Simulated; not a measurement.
`O[Si]1(O[SiH3])CO1` + `[SiH3][NH][AlH][Cl]` → `[SiH3][N]([SiH3])[AlH][Cl]` + `O[Si]1(O)CO1`  (ligand exchange at the Si–O bond)

Program: an electronic-structure code. Geometries: PBE0-D4/def2-TZVP. ΔE: electronic, gas phase. CCSD(T)/CBS is the MP2 limit (def2-TZVPP, def2-QZVPP) plus CCSD(T) − MP2 in def2-TZVPP, frozen cores. Functionals use def2-TZVPP. Each species was taken in one conformer, which may not be the lowest.

| species | ωB97M-V energy (Eh) |
| --- | --- |
| `O[Si]1(O[SiH3])CO1` | -846.51897 |
| `[SiH3][NH][AlH][Cl]` | -1049.97343 |
| `[SiH3][N]([SiH3])[AlH][Cl]` | -1340.67115 |
| `O[Si]1(O)CO1` | -555.80378 |

(1) Work out ΔE.

Largest T1 diagnostic among the species: 0.012.

Results:

(1) ΔE = (-1340.67115) + (-555.80378) − (-846.51897) − (-1049.97343) = 0.01747 Eh = +45.9 kJ/mol. CCSD(T)/CBS gives +46.4 kJ/mol.

The D4 term adds −7.2 kJ/mol with B3LYP and −3.6 kJ/mol with PBE0; it sums over pairs of atoms, weighted by their polarisabilities, and B3LYP, whose exchange is more repulsive, gets the larger term. In def2-TZVPP, CCSD(T) changes the Hartree–Fock value by −22.6 kJ/mol (the triples alone add −3.7 kJ/mol) and MP2 changes it by −24.4 kJ/mol.

B3LYP here is the variant with VWN-RPA as its local correlation; programs differ in this.

Wall times of runs on species here (9 to 12 atoms): PBE0-D4/def2-TZVPP single point (4 runs), 3.5 to 9.5 s each on 2 threads, plus one NVIDIA H100 GPU for 2 of the runs; PBE0-D4/def2-TZVP vibrational analysis (3 runs), 1.8 to 3.2 min each on 2 threads, plus one NVIDIA H100 GPU for one of the runs. They ran on AMD EPYC 7R13 or Arm Neoverse V1. The hosts and some GPUs were shared, and the program was a development build.
